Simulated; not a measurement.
All-electron atom: the rhenium ion Re3+ in [Kr] 4d10 4f14 5p6 5d4 6d2 (not the ground configuration). All-electron calculation, Dirac Kohn-Sham, LDA (Slater exchange, Perdew-Wang correlation), spin-unpolarised, spherical densities, finite nucleus; open shells fill j = l - 1/2 first; Fermi nuclear charge, rms radius 5.3698 fm. Program: a radial shooting solver on a logarithmic mesh with Libxc functionals.

Spin-orbit splittings of the eigenvalues, e(l+1/2) - e(l-1/2), with zeta = 2 splitting/(2l+1) and mean radii in bohr:

shell  occ.  splitting (eV)  zeta (eV)  <r> j=l-1/2  <r> j=l+1/2
2p        6            1438      958.8      0.06248      0.07055
3p        6           312.3      208.2       0.1871       0.2020
3d       10           67.85      27.14       0.1765       0.1811
4p        6           73.08      48.72       0.4451       0.4787
4d       10           13.52      5.408       0.4931       0.5045
4f       14           2.554     0.7296       0.5675       0.5755
5p        6           12.25      8.165        1.096        1.182
5d        4           1.473     0.5891        1.489        1.523
5f        0         0.06276    0.01793        3.152        3.172
6p        0           2.193      1.462        2.622        2.798
6d        2          0.2661     0.1064        3.718        3.772
7d        0          0.1106    0.04425        6.734        6.814

Cost: the calculation behind this took 0.24 s of wall time on one thread (processor not recorded).
